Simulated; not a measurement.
Consider the ligand exchange at the Sn–N bond: `[CH3][Sn]([NH2])([F])[F]` + HBr → `[CH3][Sn]([F])([F])[Br]` + NH₃.

Program: an electronic-structure code. Geometries: PBE0-D4/def2-TZVP. ΔE: electronic, gas phase. CCSD(T)/CBS adds triple-zeta CCSD(T) − MP2 to the extrapolated MP2 energy (def2 sets, frozen cores). This one scheme is used for every species. DFT in def2-TZVPP. B3LYP here is the variant with VWN-RPA as its local correlation; programs differ in this. HSE06 is defined as in plane-wave codes. def2 core potentials past Kr. For Br, Sn outer-core shells are correlated without core-valence functions, which leaves a few kJ/mol of doubt a bond. Scalar relativity is left out up to krypton. Each species was taken in one conformer, which may not be the lowest.

`[CH3][Sn]([NH2])([F])[F]`:

Z-matrix (Å, degrees):
```
C
Sn 1 2.106
H 1 1.089 2 108.4
H 1 1.089 2 109.3 3 -119.8
H 1 1.089 2 109.2 3 119.9
N 2 2.001 1 121.4 3 179.5
F 2 1.918 1 108.7 3 -58.9
F 2 1.921 1 107.8 3 55.3
H 6 1.013 2 112.1 1 -110.9
H 6 1.014 2 111.0 1 128.7
```

HBr:

```xyz
2

Br   -0.492   -0.500   -0.108
H     0.492    0.500    0.108
```

`[CH3][Sn]([F])([F])[Br]`:

Z-matrix (Å, degrees):
```
C
Sn 1 2.108
H 1 1.088 2 108.7
H 1 1.089 2 108.8 3 120.3
H 1 1.089 2 107.9 3 -119.9
F 2 1.905 1 110.9 3 61.7
F 2 1.904 1 110.9 3 175.5
Br 2 2.442 1 117.9 3 -61.4
```

NH₃:

```xyz
4

N     0.156   -0.139   -0.189
H     0.477   -0.303    0.757
H     0.184    0.861   -0.344
H    -0.817   -0.419   -0.225
```

```csv
level,ΔE (kcal/mol),difference from CCSD(T)/CBS
LDA (SPW92),-21.5,1.8
PBE-D4,-23.1,0.2
revPBE-D4,-22.8,0.5
BLYP-D4,-22.7,0.6
PBE0-D4,-23.9,-0.6
B3LYP-D4,-23.5,-0.2
r2SCANh-D4,-24.1,-0.8
r2SCAN0-D4,-24.4,-1.1
HSE06-D4,-24.0,-0.7
BHLYP-D4,-24.8,-1.5
ωB97X-V,-22.7,0.6
ωB97M-V,-23.0,0.3
B2PLYP,-22.9,0.4
PBE-QIDH,-23.5,-0.2
PBE,-23.0,0.3
revPBE,-23.3,0.0
BLYP,-22.7,0.6
r2SCAN,-23.9,-0.6
PBE0,-23.8,-0.5
B3LYP,-23.3,0.0
r2SCANh,-24.1,-0.8
r2SCAN0,-24.4,-1.1
HSE06,-23.9,-0.6
BHLYP,-24.1,-0.8
CAM-B3LYP,-22.2,1.1
RPA@PBE/def2-TZVPP,-20.1,3.2
HF/def2-SVP,-24.7,-1.4
MP2/def2-SVP,-22.5,0.8
CCSD/def2-SVP,-22.0,1.3
CCSD(T)/def2-SVP,-21.9,1.4
HF/def2-TZVPP,-25.4,-2.1
SCS-MP2/def2-TZVPP,-21.8,1.5
CCSD/def2-TZVPP,-21.6,1.7
CCSD(T)/def2-TZVPP,-21.3,2.0
HF/def2-QZVPP,-25.7,-2.4
MP2/def2-QZVPP,-23.3,0.0
SCS-MP2/def2-QZVPP,-22.9,0.4
HF/CBS(def2),-25.7,-2.4
MP2/CBS(def2),-24.1,-0.8
CCSD/CBS(def2),-23.6,-0.3
CCSD(T)/CBS,-23.3,0
```

Task: What do rigid-rotor, harmonic-oscillator terms from PBE0-D4/def2-TZVP frequencies (298.15 K, 1 bar) make of the CCSD(T)/CBS value? (Best estimate.)

Result: The calculation gave: ΔZPE = +2.6 kcal/mol, ΔH = -20.8 kcal/mol, ΔS = -8 J/(mol·K), ΔG = -20.2 kcal/mol. Modes under 50 cm⁻¹ make the entropy rough.

Largest T1 diagnostic among the species: 0.013.

In def2-TZVPP, CCSD(T) changes the Hartree–Fock value by +4.1 kcal/mol (the triples alone add +0.3 kcal/mol) and MP2 changes it by +3.3 kcal/mol. From BLYP to BHLYP (50 % exact exchange), in def2-TZVPP and without D4, ΔE moves by −1.4 kcal/mol.

CCSD(T)/CBS has its own doubt, a few kJ/mol and more with outer-core shells, so smaller differences from it don't rank the levels.

Wall times of runs on species here (2 to 10 atoms): BLYP-D4/def2-TZVPP single point (4 runs), 0.44 to 2.1 s each; BHLYP-D4/def2-TZVPP single point (4 runs), 0.4 to 3.7 s each; B3LYP-D4/def2-TZVPP single point (4 runs), 0.55 to 5 s each; wB97X-V/def2-TZVPP single point (4 runs), 1.1 to 9 s each; PBE0-D4/def2-TZVP relaxation (4 runs), 2.4 to 75 s each; CCSD(T)/def2-TZVPP single point (4 runs), 0.89 s to 5.5 min each. They ran on 2 to 4 threads of various AMD EPYC and Arm Neoverse processors. The hosts were shared with other jobs. The program was a development build.
